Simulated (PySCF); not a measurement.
Structure elucidation problem

The spectra below were simulated for a compound C5H11FO2Si.

¹H NMR (600 MHz, computed): δ 5.29 (t, 1H), 5.09 (m, 2H), 5.00 (m, 2H), 4.48 (d, 2H), 1.98 (s, 3H), 0.60 (br s, 1H).

¹³C{¹H} NMR (computed): δ 156.9 (C), 118.8 (CH), 83.4 (CH2), 61.5 (CH2), 23.5 (CH3).

[PySCF 2.14: GIAO PBE0/pcSseg-1 shieldings; coordinates at the GFN2-xTB level; relativity neglected; fast rotation and ring inversion assumed for equivalent nuclei; single conformer; no solvent model]

Referencing at the same level of theory: ¹H (σref 31.72) and ¹³C (σref 186.93) vs TMS.

Which of these isomers gave the spectra?
A. CO/C=C(/C)O[SiH2]CF
B. C/C(=C/CO)O[SiH2]CF
C. CC(C)(C)OC(=O)[SiH2]F
D. CC(C)OC(=O)[SiH2]CF
E. CO/C=C(/CCF)[SiH2]O

## Answers

B. 

Rings plus π bonds: 1 (no ring in the answer). 5 carbon signals for 5 carbons: no two carbons are equivalent. Carbon types of the structure: 1 × C, 1 × CH, 2 × CH2, 1 × CH3, leaving 3 H on heteroatoms. δC 156.9: alkene carbon bearing oxygen; an sp2 carbon further deshielded by the attached heteroatom. δC 118.8: β carbon of an enol-ether or enamine type C=C. δC 83.4: sp3 CH2 bonded to F and Si; the inductive effect lowers its shielding. δC 61.5: allylic sp3 CH2 bonded to O; deshielded by the electronegative neighbour. δH 4.48: hydrogen on an allylic sp3 CH2 bonded to O; its carbon carries O, an electronegative neighbour.

The others: CO/C=C(/C)O[SiH2]CF has carbons computed at 144.6, 132.9, 78.6, 60.4, 19.6, with a different DEPT pattern; CC(C)(C)OC(=O)[SiH2]F would give 3 carbon signals, not 5; CC(C)OC(=O)[SiH2]CF would give 4 carbon signals, not 5; CO/C=C(/CCF)[SiH2]O has carbons computed at 168.1, 112.0, 84.6, 60.1, 33.8.

OH and NH positions are those of a molecule without intermolecular hydrogen bonds; in solution they move with solvent, concentration and temperature, and exchange usually removes their couplings. Splittings by ¹⁹F in the carbon and heteronuclear signals aren't shown, as no couplings were computed. Shifts are as computed. Against solution values, carbons near 30 ppm lie about +3 ppm off and those near 130 ppm about +5 ppm. Of 1211 compounds with measured shifts, 218 miss one by over three times the rms of a fit or turn the order of signals round; such compounds aren't used in these exercises. No couplings were computed; multiplicities are counted from neighbouring protons, with m where these are inequivalent, close in shift, in a saturated or five-membered ring or joined by F or P, and br s for small geminal =CH2 splittings.

Time and hardware: 5 timed runs behind this (PBE0/pcSseg-1 NMR shielding; inputs of 20 atoms) needed 34 s to 2.1 min of wall time each (median 50 s), on one thread of various Arm Neoverse and Intel Xeon processors. The hosts were shared with other jobs, which can slow a run.
